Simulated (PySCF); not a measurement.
HBF2O (SMILES OB(F)F), singlet, at a GFN2-xTB geometry; PBE/6-31+G*, IEF-PCM(n-hexane) (PySCF).

Input for PySCF:
```python
from pyscf import gto, scf, dft, solvent

mol = gto.M(
    atom='''
B    -0.02349762    0.00205003    0.00719131
F     1.27159198   -0.22806875   -0.17226560
F    -0.54068260   -0.46804881    1.11954512
O    -0.76534060    0.65930447   -0.86300987
H    -0.33797155    0.98037211   -1.65739331
''',
    basis='6-31+g*',
    verbose=4,
)

mf = dft.RKS(mol)
mf.xc = 'pbe'
mf = mf.PCM()
mf.with_solvent.method = 'IEF-PCM'
mf.with_solvent.eps = 1.8819
mf.with_solvent.r_probe = 0.5
mf.kernel()
mf.analyze()
```

**Question.** Write the output that PySCF gives for this input, abridged.

**Answer.** 
```
PySCF version 2.14.0

[INPUT] verbose = 4
[INPUT] num. atoms = 5
[INPUT] num. electrons = 32
[INPUT] charge = 0
[INPUT] spin (= nelec alpha-beta = 2S) = 0
[INPUT] symmetry False subgroup None
[INPUT] Mole.unit = angstrom
[INPUT] Symbol           X                Y                Z      unit          X                Y                Z       unit  Magmom
[INPUT]  1 B     -0.023497620000   0.002050030000   0.007191310000 AA   -0.044404066379   0.003873995247   0.013589606377 Bohr   0.0
[INPUT]  2 F      1.271591980000  -0.228068750000  -0.172265600000 AA    2.402960584393  -0.430987475072  -0.325534804684 Bohr   0.0
[INPUT]  3 F     -0.540682600000  -0.468048810000   1.119545120000 AA   -1.021742034318  -0.884484063829   2.115633660893 Bohr   0.0
[INPUT]  4 O     -0.765340600000   0.659304470000  -0.863009870000 AA   -1.446284126010   1.245904881002  -1.630852297096 Bohr   0.0
[INPUT]  5 H     -0.337971550000   0.980372110000  -1.657393310000 AA   -0.638673667395   1.852634788062  -3.132019436586 Bohr   0.0

nuclear repulsion = 113.457574663436
number of shells = 34
number of NR pGTOs = 128
number of NR cGTOs = 74
basis = 6-31+g*
ecp = {}

******** <class 'pyscf.solvent._attach_solvent.PCMRKS'> ********
method = PCMRKS
initial guess = minao
damping factor = 0
level_shift factor = 0
DIIS = <class 'pyscf.scf.diis.CDIIS'>
diis_start_cycle = 1
diis_space = 8
diis_damp = 0
SCF conv_tol = 1e-09
SCF conv_tol_grad = None
SCF max_cycles = 50
direct_scf = True
direct_scf_tol = 1e-13
XC library pyscf.dft.libxc version 7.1.2
    S. Lehtola, C. Steigemann, M. J. T. Oliveira, and M. A. L. Marques,  SoftwareX 7, 1–5 (2018)
XC functionals = pbe
    J. P. Perdew, K. Burke, and M. Ernzerhof,  Phys. Rev. Lett. 77, 3865 (1996)
    J. P. Perdew, K. Burke, and M. Ernzerhof,  Phys. Rev. Lett. 78, 1396 (1997)
    J. P. Perdew, K. Burke, and M. Ernzerhof,  Phys. Rev. Lett. 77, 3865 (1996)
    J. P. Perdew, K. Burke, and M. Ernzerhof,  Phys. Rev. Lett. 78, 1396 (1997)
radial grids:
    Treutler-Ahlrichs [JCP 102, 346 (1995); DOI:10.1063/1.469408] (M4) radial grids

becke partition: Becke, JCP 88, 2547 (1988); DOI:10.1063/1.454033
pruning grids: <function nwchem_prune>
grids dens level: 3
symmetrized grids: False
atomic radii adjust function: <function treutler_atomic_radii_adjust>
small_rho_cutoff = 0
******** <class 'pyscf.solvent.pcm.PCM'> (In testing) ********

WARN: PCM is an experimental feature. It is still in testing.
Features and APIs may be changed in the future.

lebedev_order = 29 (302 grids per sphere)
eps = 1.8819
frozen = False
Set gradient conv threshold to 3.16228e-05
Initial guess from minao.
tot grids = 66464
PCM E_diel = -5.08111041187957e-06
Solvent Energy = -5.08111041187957e-06
init E= -300.66931073601
  HOMO = -0.434717727281472  LUMO = -0.0444657290396844  gap/eV = 10.61930
PCM E_diel = -0.00237207244810344
Solvent Energy = -0.00237207244810344
cycle= 1 E= -300.112140568634  delta_E= 0.557  |g|= 0.842  |ddm|= 2.17
  HOMO = -0.195174692039754  LUMO = -0.0147622172766226  gap/eV = 4.90927
PCM E_diel = -0.00106950346037698
Solvent Energy = -0.00106950346037698
cycle= 2 E= -299.794955468859  delta_E= 0.317  |g|= 1.57  |ddm|=  1.5
  HOMO = -0.339540462663218  LUMO = -0.0351392240452912  gap/eV = 8.28318
PCM E_diel = -0.00126413888369796
Solvent Energy = -0.00126413888369796
cycle= 3 E= -300.232758919017  delta_E= -0.438  |g|= 0.132  |ddm|= 1.02
  HOMO = -0.332325846243682  LUMO = -0.0325896151318235  gap/eV = 8.15624
PCM E_diel = -0.00140169635501404
Solvent Energy = -0.00140169635501404
cycle= 4 E= -300.23559742102  delta_E= -0.00284  |g|= 0.0626  |ddm|= 0.124
  HOMO = -0.333444841885365  LUMO = -0.032340296256574  gap/eV = 8.19347
PCM E_diel = -0.00141926700588902
Solvent Energy = -0.00141926700588902
cycle= 5 E= -300.236202914616  delta_E= -0.000605  |g|= 0.00958  |ddm|= 0.0372
  HOMO = -0.332601912434149  LUMO = -0.032349748667917  gap/eV = 8.17028
PCM E_diel = -0.00140053139230959
Solvent Energy = -0.00140053139230959
cycle= 6 E= -300.236223627461  delta_E= -2.07e-05  |g|= 0.00212  |ddm|= 0.0109
  HOMO = -0.332910298609663  LUMO = -0.0324803427990599  gap/eV = 8.17512
PCM E_diel = -0.0013996280723481
Solvent Energy = -0.0013996280723481
cycle= 7 E= -300.236224331639  delta_E= -7.04e-07  |g|= 0.00103  |ddm|= 0.00175
  HOMO = -0.33297441160455  LUMO = -0.0325007975560077  gap/eV = 8.17630
PCM E_diel = -0.00139902496846398
Solvent Energy = -0.00139902496846398
cycle= 8 E= -300.236224494326  delta_E= -1.63e-07  |g|= 0.000282  |ddm|= 0.000687
  HOMO = -0.33298253486043  LUMO = -0.0325024722565042  gap/eV = 8.17648
PCM E_diel = -0.0013992993146001
Solvent Energy = -0.0013992993146001
cycle= 9 E= -300.23622450831  delta_E= -1.4e-08  |g|= 2.59e-05  |ddm|= 0.000215
  HOMO = -0.332985056005518  LUMO = -0.0325037690615315  gap/eV = 8.17651
PCM E_diel = -0.00139931277921795
Solvent Energy = -0.00139931277921795
cycle= 10 E= -300.236224508434  delta_E= -1.24e-10  |g|= 2.33e-06  |ddm|= 2.27e-05
  HOMO = -0.332984586634881  LUMO = -0.0325035812935575  gap/eV = 8.17650
PCM E_diel = -0.00139931149853867
Solvent Energy = -0.00139931149853867
Extra cycle  E= -300.236224508435  delta_E= -1.59e-12  |g|= 2.13e-06  |ddm|= 3.29e-06
converged SCF energy = -300.236224508435
**** SCF Summaries ****
Total Energy =                        -300.236224508435384
Nuclear Repulsion Energy =             113.457574663436404
One-electron Energy =                 -641.093569517804895
Two-electron Energy =                  227.401169657431609
Two-electron Coulomb Energy =          261.127838249536183
DFT Exchange-Correlation Energy =      -33.726668592104573
HOMO-LUMO gap [eV] =                     8.176504628020432
**** MO energy ****
MO #1   energy= -24.2967830864504  occ= 2
MO #2   energy= -24.2955691957403  occ= 2
MO #3   energy= -18.8193605333369  occ= 2
MO #4   energy= -6.62871719896127  occ= 2
MO #5   energy= -1.14583952978406  occ= 2
MO #6   energy= -1.11497757513013  occ= 2
MO #7   energy= -0.984302730084789 occ= 2
MO #8   energy= -0.564183570850246 occ= 2
MO #9   energy= -0.510606491378214 occ= 2
MO #10  energy= -0.479821915462039 occ= 2
MO #11  energy= -0.445202827485305 occ= 2
MO #12  energy= -0.405046064803436 occ= 2
MO #13  energy= -0.381620875930534 occ= 2
MO #14  energy= -0.3691340336533   occ= 2
MO #15  energy= -0.340267717890666 occ= 2
MO #16  energy= -0.332984586634881 occ= 2
MO #17  energy= -0.0325035812935575 occ= 0
MO #18  energy= 0.0115171189137273 occ= 0
MO #19  energy= 0.0173698501260624 occ= 0
MO #20  energy= 0.0331562486170522 occ= 0
MO #21  energy= 0.0472640622369953 occ= 0
MO #22  energy= 0.101774725421421  occ= 0
MO #23  energy= 0.132708458811437  occ= 0
MO #24  energy= 0.166468739092122  occ= 0
 ** Mulliken pop on meta-lowdin orthogonal AOs  **
 ** Mulliken pop  **
 ** Mulliken atomic charges  **
charge of    0B =      0.69065
charge of    1F =     -0.30012
charge of    2F =     -0.28321
charge of    3O =     -0.47433
charge of    4H =      0.36700
Dipole moment(X, Y, Z, Debye):  0.37911,  1.01773, -2.06179
```
